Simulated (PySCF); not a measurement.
C2H4BCl2N, neutral, multiplicity 1. Atoms are numbered in the order given.

```xyz
10

B      0.7045     0.6118     0.0000
H      0.8139     1.8159     0.0000
Cl     1.3259    -0.1673    -1.5555
Cl     1.3259    -0.1673     1.5555
C     -3.3934    -0.2044     0.0000
C     -1.9746     0.0980     0.0000
N     -0.8487     0.3289     0.0000
H     -3.6461    -0.7898     0.8971
H     -3.9757     0.7292     0.0000
H     -3.6461    -0.7898    -0.8971
```

Coordinates come from a B3LYP-D3(BJ)/def2-SVP optimisation. The structure was generated by enumeration; whether it is a known compound was not checked.

Calculation: PySCF with PBE/def2-TZVP.

ESP charges are fitted to the potential on shells at 1.4 to 2.0 van der Waals radii. Atomic charges (e):

| atom | IAO | Mulliken | ESP fit |
|---|---|---|---|
| B1 | -0.07 | 0.03 | -0.01 |
| H2 | 0.02 | -0.01 | … |
| Cl3 | -0.19 | -0.24 | -0.18 |
| Cl4 | -0.19 | -0.24 | -0.18 |
| C5 | -0.46 | -0.26 | … |
| C6 | 0.25 | -0.12 | 0.55 |
| N7 | 0.01 | 0.28 | -0.25 |
| H8 | 0.21 | 0.19 | … |
| H9 | 0.21 | 0.18 | … |
| H10 | 0.21 | 0.19 | … |

Problem. What belongs in the gaps? (Estimate from the structure and the level; the computed values follow.)

Solution. 
- H2, ESP fit: 0.01
- C5, ESP fit: -0.63
- H8, ESP fit: 0.24
- H9, ESP fit: 0.23
- H10, ESP fit: 0.24

Computed Mayer and Wiberg (Löwdin basis) orders of the bonds:
```json
[
 {"bond": "B1–H2", "Mayer": "0.95", "Wiberg": "0.88"},
 {"bond": "B1–Cl3", "Mayer": "1.13", "Wiberg": "1.91"},
 {"bond": "B1–Cl4", "Mayer": "1.13", "Wiberg": "1.91"},
 {"bond": "C5–C6", "Mayer": "0.97", "Wiberg": "1.41"},
 {"bond": "B1–N7", "Mayer": "0.73", "Wiberg": "1.11"},
 {"bond": "C6–N7", "Mayer": "2.73", "Wiberg": "2.83"},
 {"bond": "C5–H8", "Mayer": "0.93", "Wiberg": "0.86"},
 {"bond": "C5–H9", "Mayer": "0.94", "Wiberg": "0.86"},
 {"bond": "C5–H10", "Mayer": "0.93", "Wiberg": "0.86"}
]
```
